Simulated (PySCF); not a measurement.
C5H15NSi, charge +1, doublet, at a GFN2-xTB geometry (a state made from the parent by changing its charge; the spin is typed, not shown lowest); PySCF with MP2/STO-3G.

Here is a job for PySCF.
```python
from pyscf import gto, scf, mp

mol = gto.M(
    atom='''
C     1.666317   -1.077352    0.994448
N     1.084801   -0.233620    0.010389
C     1.988858    0.267859   -0.963567
Si   -0.643240    0.180769    0.016329
C    -1.417057   -1.242761   -1.028092
C    -1.252987    0.100389    1.813155
C    -0.851837    1.854162   -0.853508
H     0.900543   -1.563088    1.591277
H     2.310076   -1.831050    0.532774
H     2.306869   -0.494861    1.668099
H     2.593972   -0.539119   -1.386788
H     1.458128    0.783268   -1.757709
H     2.693758    0.972436   -0.505498
H    -1.225679   -2.207675   -0.571034
H    -2.488698   -1.086390   -1.078512
H    -1.016278   -1.244536   -2.036026
H    -0.595008    0.641151    2.487629
H    -1.353438   -0.916512    2.181685
H    -2.235210    0.559141    1.879497
H    -1.855895    2.229021   -0.676858
H    -0.724266    1.790830   -1.930569
H    -0.156890    2.598159   -0.473904
''',
    basis='sto-3g',
    charge=1,
    spin=1,
    verbose=4,
)

mf = scf.UHF(mol)
mf.kernel()

pt = mp.MP2(mf, frozen=11)
pt.kernel()
print('E(MP2) = %.10f' % pt.e_tot)
```

Output, abridged:

```
PySCF version 2.14.0

[INPUT] verbose = 4
[INPUT] num. atoms = 22
[INPUT] num. electrons = 65
[INPUT] charge = 1
[INPUT] spin (= nelec alpha-beta = 2S) = 1
[INPUT] symmetry False subgroup None
[INPUT] Mole.unit = angstrom
[INPUT] Symbol           X                Y                Z      unit          X                Y                Z       unit  Magmom
[...]
nuclear repulsion = 413.39874418146
number of shells = 38
number of NR pGTOs = 162
number of NR cGTOs = 54
basis = sto-3g
ecp = {}

******** <class 'pyscf.scf.uhf.UHF'> ********
method = UHF
initial guess = minao
damping factor = 0
level_shift factor = 0
DIIS = <class 'pyscf.scf.diis.CDIIS'>
diis_start_cycle = 1
diis_space = 8
diis_damp = 0
SCF conv_tol = 1e-09
SCF conv_tol_grad = None
SCF max_cycles = 50
direct_scf = True
direct_scf_tol = 1e-13
number electrons alpha = 33  beta = 32
Set gradient conv threshold to 3.16228e-05
init E= -535.960071605165

cycle= 1 E= -534.959753537287  delta_E=    1  |g|= 0.245  |ddm|= 3.72
cycle= 2 E= -535.02253909813  delta_E= -0.0628  |g|= 0.0811  |ddm|= 0.457
cycle= 3 E= -535.032985792566  delta_E= -0.0104  |g|= 0.0364  |ddm|= 0.164
cycle= 4 E= -535.035343728498  delta_E= -0.00236  |g|= 0.012  |ddm|= 0.0911
cycle= 5 E= -535.035632736661  delta_E= -0.000289  |g|= 0.00489  |ddm|= 0.0319
cycle= 6 E= -535.035671889537  delta_E= -3.92e-05  |g|= 0.00203  |ddm|= 0.0137
cycle= 7 E= -535.035681245805  delta_E= -9.36e-06  |g|= 0.00058  |ddm|= 0.00811
cycle= 8 E= -535.035682079583  delta_E= -8.34e-07  |g|= 0.000246  |ddm|= 0.00229
cycle= 9 E= -535.035682244292  delta_E= -1.65e-07  |g|= 9.52e-05  |ddm|= 0.00101
cycle= 10 E= -535.035682269257  delta_E= -2.5e-08  |g|= 2.88e-05  |ddm|= 0.000436
cycle= 11 E= -535.035682271181  delta_E= -1.92e-09  |g|= 1.13e-05  |ddm|= 0.000113
cycle= 12 E= -535.035682271461  delta_E= -2.8e-10  |g|= 4.93e-06  |ddm|= 3.73e-05
Extra cycle  E= -535.035682271494  delta_E= -3.3e-11  |g|= 3.29e-06  |ddm|= 8.46e-06
converged SCF energy = -535.035682271494  <S^2> = 0.76381864  2S+1 = 2.0137712

******** <class 'pyscf.mp.ump2.UMP2'> ********
nocc = (np.int64(22), np.int64(21)), nmo = (43, 43)
frozen orbitals 11
E(UMP2) = -535.370856718725  E_corr = -0.335174447230601
E(SCS-UMP2) = -535.4051304315  E_corr = -0.369448160005684
E_corr(same-spin) = -0.0378013576973511
E_corr(oppo-spin) = -0.29737308953325
E(MP2) = -535.3708567187
```
